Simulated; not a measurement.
Correlation energies from several functionals, in hartree. Species: Ga3+ [Ar] 3d10; Ba+ [Xe] 6s1; S14+ [He]; Mc [Rn] 5f14 6d10 7s2 7p3; N4+ [He] 2s1. Method: non-relativistic Kohn-Sham, exchange-only PBE, spin-polarised, spherical densities, point nucleus; computed with a radial shooting solver on a logarithmic mesh with Libxc functionals. Every spin shell is full or empty, so the densities are truly spherical. Functionals are evaluated on that one density, not self-consistently.

\begin{tabular}{lrrrrr}
functional & Ga3+ & Ba+ & S14+ & Mc & N4+ \\ \hline
PW92 & -2.6234 & -5.3185 & -0.22917 & -12.514 & -0.21461 \\
VWN5 & -2.6361 & -5.3411 & -0.23011 & -12.562 & -0.21564 \\
PZ & -2.6193 & -5.3191 & -0.22960 & -12.532 & -0.21381 \\
Chachiyo & -2.5852 & -5.2511 & -0.22715 & -12.392 & -0.21098 \\
PBE & -1.3844 & -2.9845 & -0.048065 & -7.6146 & -0.056891 \\
LYP & -1.3896 & -2.8068 & -0.050117 & -6.3883 & -0.074518 \\
P86 & -1.5669 & -3.3899 & -0.12055 & -8.5126 & -0.065680 \\
PW91 & -1.5052 & -3.2241 & -0.065606 & -8.1330 & -0.069467 \\
AM05 & -2.4210 & -4.9625 & -0.19973 & -11.882 & -0.18783 \\
OP (B88) & -1.3557 & -2.7258 & -0.079691 & -6.3034 & -0.078154 \\
TPSS & -1.3874 & -2.9846 & -0.049045 & -7.6067 & -0.055113 \\
revTPSS & -1.4064 & -3.0194 & -0.050963 & -7.6595 & -0.057645 \\
SCAN & -1.3832 & -2.9861 & -0.044754 & -7.6662 & -0.055974 \\
r2SCAN & -1.3910 & -3.0053 & -0.044754 & -7.6682 & -0.056074 \\
B95 & -1.6694 & -3.6640 & -0.083925 & -9.5368 & -0.077193 \\
\end{tabular}

Timing: 5 timed runs behind this took 0.09 to 0.54 s of wall time each (median 0.23 s), on one thread (processor not recorded).
